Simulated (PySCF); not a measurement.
**Telling isomers of C7H13FO2 apart by NMR**

[PySCF 2.14.0 with density-fitted response routines: PBE0-D3(BJ)/def2-SVP geometry; shielding tensors at PBE0/pcSseg-1 (GIAO); single conformer; non-relativistic; fast rotation and ring inversion assumed for equivalent nuclei; isolated molecule]

Shifts are taken against calculated references (same method and geometry level): TMS for 1H (σref 31.27), 13C (σref 184.41). Splittings of carbon signals by F and P are missing where no couplings were computed. Where no couplings were computed, multiplicities follow the n + 1 count of equivalent neighbours, and m marks all less simple cases (inequivalent or close neighbours, rings, F or P nearby). Shifts are as computed. Against solution values, carbons near 30 ppm lie about +2 ppm off and those near 130 ppm about +5 ppm. Of 1313 compounds with measured shifts, 239 miss one by over three times the rms of a fit or turn the order of signals round; such compounds aren't used in these exercises.

(1) Tabulate the signals of `COC(OC)/C(C)=C(/C)F`, `C[C@H](F)C(=O)OC(C)(C)C` and their relative energies.

(2) What is the quickest way to tell COC(OC)/C(C)=C(/C)F from C[C@H](F)C(=O)OC(C)(C)C?

Results:

(1) 
```tsv
SMILES	carbon types	δC	δH	E rel. (kcal/mol)
COC(OC)/C(C)=C(/C)F	2×C 1×CH 4×CH3	160.7, 117.0, 101.0, 54.2, 17.0, 10.5	4.77 (s, 1H), 3.21 (s, 6H), 2.04 (m, 3H), 1.54 (s, 3H)	42.7
C[C@H](F)C(=O)OC(C)(C)C	2×C 1×CH 4×CH3	176.8, 87.7, 79.5, 28.2, 21.1	4.67 (m, 1H), 1.51 (s, 9H), 1.49 (m, 3H)	0.0
```

Energies are electronic energies at PBE0/pcSseg-1 on these geometries, without zero-point or thermal terms, each for the one conformer computed, which needn't be the lowest.

(2) Count the carbon signals: 6 against 5. The first has a fully substituted alkene carbon (C) at 117.0 ppm, the second a fully substituted sp3 carbon bonded to O (C) at 79.5 ppm. Their most deshielded carbons lie at 160.7 and 176.8 ppm.

Of two timed runs behind this (PBE0/pcSseg-1 NMR shielding; inputs of 23 atoms), the shorter took 49 s of wall time and the longer 89 s, on one thread of Arm Neoverse V1 or Arm Neoverse V2. The hosts were shared with other jobs, which can slow a run.
